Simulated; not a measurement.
Reaction (redistribution): `B/C=N\BO` + `B[SiH](O)F` → `OB[SiH](O)F` + `BC=NB`

Computed with an electronic-structure code on PBE0-D4/def2-TZVP structures; ΔE is electronic, products minus reactants. CBS: MP2 limit from def2 TZ/QZ plus the TZ coupled-cluster correction, frozen cores. Functionals use def2-TZVPP. HSE06 is defined as in plane-wave codes. Each species was taken in one conformer, which may not be the lowest. Close contacts that the SMILES don't draw, and that count in the energies: N···B 1.92 Å in `B/C=N\BO`.

```
         level  ΔE (kJ/mol)  difference from CCSD(T)/CBS
        PBE-D4        -57.8                         -7.2
     revPBE-D4        -55.7                         -5.1
      HSE06-D4        -53.0                         -2.4
       ωB97M-V        -50.7                         -0.1
        B2PLYP        -57.7                         -7.1
         BHLYP        -63.3                        -12.7
     CAM-B3LYP        -63.0                        -12.4
 CCSD/def2-SVP        -59.7                         -9.1
 MP2/CBS(def2)        -41.2                          9.4
CCSD/CBS(def2)        -53.1                         -2.5
   CCSD(T)/CBS        -50.6                            0
```

Largest T1 diagnostic among the species: 0.017.

From BLYP to BHLYP (50 % exact exchange), in def2-TZVPP and without D4, ΔE moves by +9.7 kJ/mol. At CCSD(T), def2-SVP lies −7.3 kJ/mol from the extrapolated value and def2-TZVPP +0.9 kJ/mol.

CCSD(T)/CBS has its own doubt, a few kJ/mol and more with outer-core shells, so smaller differences from it don't rank the levels.

Wall times of runs on species here (8 to 10 atoms): revPBE-D4/def2-TZVPP single point (4 runs), 1.7 to 2.7 s each; CCSD(T)/def2-SVP single point (4 runs), 2.4 to 6 s each; wB97M-V/def2-TZVPP single point (4 runs), 9 to 15 s each; PBE0-D4/def2-TZVP vibrational analysis (4 runs), 92 s to 2.8 min each. They ran on 2 threads of Arm Neoverse V1 or Arm Neoverse V2. The hosts were shared, so the times are rough. The program was a development build.
